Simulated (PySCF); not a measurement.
An unknown is described by computed data only.

Formula: C7H12F; charge +1.

- Polarisability: 80.0 au [PBE0/def2-SVPD]
- NMR, other nuclei: isotropic shieldings of nuclei other than C and H, by class: 398 (1 F) ppm [GIAO PBE0/pcSseg-1]
- 1H NMR: chemical shifts (computed TMS as zero) by class: 5.46 (2 H), 3.88 (1 H), 3.86 (2 H), 3.86 (2 H), 3.83 (3 H), 3.31 (2 H) ppm [GIAO PBE0/pcSseg-1]
- 13C NMR: chemical shifts (computed TMS as zero) by class: 307.9 (1 C), 88.4 (1 C), 63.9 (1 C), 54.0 (2 C), 51.9 (1 C), 42.9 (1 C) ppm [GIAO PBE0/pcSseg-1]
- UV, strongest line: among the 6 lowest singlet transitions: S4 at 5.95 eV (209 nm, f = 0.224) [TDDFT PBE0/def2-SVPD]
- Triplet: lowest triplet excitation (Tamm–Dancoff): 3.92 eV [TDA PBE0/def2-SVPD]
- Rotational structure: rotational constants A, B, C: 2.595, 1.642, 1.242 GHz [GFN2-xTB]
- UV, first state: lowest singlet excitation: 4.93 eV (251 nm, f = 0.004) [TDDFT PBE0/def2-SVPD]

Gas-phase values; electronic properties from PySCF, density fitting. Levels stand in brackets. Geometry: GFN2-xTB, one conformer, isolated ion. NMR values are class means; diastereotopic atoms form classes of their own.

Q: Propose a structure and show how it fits.

A: Numbering: `[CH3:1][C+:2]([CH2:3][CH2:4][F:5])[CH:6]1[CH2:7][CH2:8]1`. 7 carbons fall into 6 classes; from least to most shielded: formal carbocation centre [C2] (307.9 ppm), sp3 C–F carbon [C4] (88.4 ppm), three-membered-ring carbon [C6] (63.9 ppm), three-membered-ring carbon [C7/C8] (54.0 ppm, 2 C), chain CH2 carbon [C3] (51.9 ppm), methyl carbon [C1] (42.9 ppm). Hydrogen classes from least to most shielded: 2 H on an sp3 C–F carbon, C4 (5.46 ppm), 1 H on a three-membered-ring carbon, C6 (3.88 ppm), 2 H on 2 three-membered-ring carbons, C7/C8 (3.86 ppm, a mean of values up to 0.8 ppm apart in this geometry), 2 H on 2 three-membered-ring carbons, C7/C8 (3.86 ppm), 3 H on a methyl carbon, C1 (3.83 ppm, a mean of values up to 0.6 ppm apart in this geometry), 2 H on a chain CH2 carbon, C3 (3.31 ppm). The other shieldings belong to: 398 ppm, alkyl fluorine [F5]. S1 is mainly HOMO−1→LUMO (weight 0.88); the largest Löwdin shares of the orbital it empties are 0.34 on the alkyl fluorine, 0.20 on the sp3 C–F carbon, 0.12 on a methylene hydrogen and 0.06 on a methylene hydrogen, of the orbital it fills 0.44 on the formal carbocation centre, 0.09 on each of 2 atoms of one kind (three-membered-ring carbon) and 0.08 on a three-membered-ring carbon. The optimised geometry has point group C1 and is an asymmetric top. Structure: `C(C[C+](C)C1CC1)F`. Computed isomers that give other values at the same levels: `FC[C+]1CCCCC1` (13C chemical shifts (computed TMS as zero) by class: 354.5 (1 C), 101.0 (1 C), 60.8 (2 C), 33.0 (2 C), 26.3 (1 C) ppm); `C=C[C+](CF)CCC` (13C chemical shifts (computed TMS as zero) by class: 275.1 (1 C), 185.6 (1 C), 140.6 (1 C), 95.7 (1 C), 54.1 (1 C), 50.9 (1 C), 23.9 (1 C) ppm); `C[CH+]/C(CC)=C(\C)F` (13C chemical shifts (computed TMS as zero) by class: 232.7 (1 C), 224.6 (1 C), 152.2 (1 C), 32.2 (1 C), 24.6 (1 C), 22.8 (1 C), 17.0 (1 C) ppm). The assignments are read from this structure; whether some other isomer fits the data as well wasn't checked.

Conformer computed: `[CH3:1][C+:2]([CH2:3][CH2:4][F:5])[CH:6]1[CH2:7][CH2:8]1`: C1–C2–C3–C4 69°, C2–C3–C4–F5 63°, C1–C2–C6–C7 149°.

Wall time of the runs with 20 atoms in the input: PBE0/pcSseg-1 NMR shielding (4 runs), 30 to 45 s each; TDDFT PBE0/def2-SVPD, 42 s. They ran on one thread of various Arm Neoverse and Intel Xeon processors (where recorded). This isn't a like-for-like benchmark. Some hosts were shared with other jobs.
